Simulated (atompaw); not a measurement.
# Zn: PAW (atompaw) pseudisation with LDA (PW92), scalar-relativistic reference atom.

The input file (atompaw 4.2.0.5):

```
Zn 30
LDA-PW scalarrelativistic loggrid 1500 logderivrange -3 5 201
4 4 3 0 0 0
4 1 0
0 0 0
c
c
c
v
c
c
v
v
2
3.00 2.75 2.95 2.15
y
1.7
n
y
0.35
n
y
1.75
n
custom polynom2 7 10 vanderbiltortho gaussian
3 1 troulliermartins
3.00
2.00
3.00
3.00
1.30
1.30
PWSCFOUT
UPFDX 0.0125d0 UPFXMIN -7.d0 UPFZMESH 30.d0
END
```

Command:

```bash
atompaw < Zn.input > Zn.log
```

Resulting log (summary file):

```
Completed calculations for Zn (AE)

 Exchange-correlation type: LDA, Perdew-Wang correlation

 Radial integration grid is logarithmic
 r0 =   2.7940573E-04 h =   8.3821719E-03   n =      1500 rmax =   8.0000000E+01

 Scalar relativistic calculation

 AEatom converged in  43 iterations
   nz     =  30.00
   delta  =       9.813837978312E-17

 All Electron Orbital energies:
  n  l      occupancy      energy
  1  0      2.0000000E+00 -6.9876692E+02
  2  0      2.0000000E+00 -8.4977106E+01
  3  0      2.0000000E+00 -9.4539161E+00
  4  0      2.0000000E+00 -4.5712731E-01
  2  1      6.0000000E+00 -7.3752392E+01
  3  1      6.0000000E+00 -6.1197489E+00
  4  1      0.0000000E+00 -9.0376044E-02
  3  2      1.0000000E+01 -7.6619567E-01

 Total energy
   Total                    :    -3586.64042593227441

 ---
 Completed calculations for Zn (SC)

 Exchange-correlation type: LDA, Perdew-Wang correlation

 Radial integration grid is logarithmic
 r0 =   2.7940573E-04 h =   8.3821719E-03   n =      1500 rmax =   8.0000000E+01

 Scalar relativistic calculation

 SCatom converged in   1 iterations
   nz     =  30.00
   delta  =       6.238819424497E-17

 Valence Electron Orbital energies:
  n  l      occupancy      energy
   4  0      2.0000000E+00 -4.5712731E-01
   4  1      0.0000000E+00 -9.0376044E-02
   3  2      1.0000000E+01 -7.6619567E-01

 Total energy
   Total                    :    -3586.64042593246131
   Valence                  :     -238.36729491952133

 PAW parameters:
       lmax =            2
         rc =    3.0177403361801325
        irc =         1109
   rc_shape =    2.7519107375815341
    rc_vloc =    2.9675669524342378
    rc_core =    2.1580058091843526
   Vloc: Norm-conserving Troullier-Martins with l= 3;e=   1.0000E+00
   Projector type: improved polynomial pseudization + Vanderbilt ortho.
   Gaussian compensation charge shape with gausstol =   1.0000E-04

 Number of basis functions     6
 No.   n  nodes  l      Energy         Cp coeff         Occ
  1    4    3    0   -0.4571273E+00 -0.1326517E+02  0.2000000E+01
  2  999    4    0    0.1700000E+01 -0.1961269E+01  0.0000000E+00
  3    4    2    1   -0.9037604E-01  0.1159825E+03  0.0000000E+00
  4  999    3    1    0.3500000E+00  0.1301910E+02  0.0000000E+00
  5    3    0    2   -0.7661957E+00 -0.7147949E+00  0.1000000E+02
  6  999    1    2    0.1750000E+01  0.7792802E+01  0.0000000E+00

 Eigenvalues of overlap operator (in the basis of projectors):
    1        4.74358431E-01
    2        6.51977221E-01
    3        6.99622408E+00
    4        4.59717731E+01
    5        2.20954209E+02
    6        3.95376943E+03

 Orbital leakage outside PAW augmentation regions
   orb  is_core?  %out_of_sphere
   1 0    T           0.00
   2 0    T           0.00
   3 0    T           0.00
   4 0    F          30.27
   2 1    T           0.00
   3 1    T           0.00
   4 1    F          68.17
   3 2    F           0.71

 Summary of PAW energies
   Total valence energy     :   -238.36706534111536
   Smooth energy            :     24.38706440883303
   One center               :   -262.75412974994839
   Smooth kinetic           :     23.74640190563868
   Vloc energy              :      0.58893051594841
   Smooth exch-corr         :     -4.26024006311472
   One-center xc            :   -133.27180240557340
```

Note: ghost state, extra bound levels that the all-electron valence spectrum of the same l lacks: s at -4.8 eV. A true bound ghost makes a file unfit for plane-wave use.

The run took about 11 s on one core of a shared server CPU.
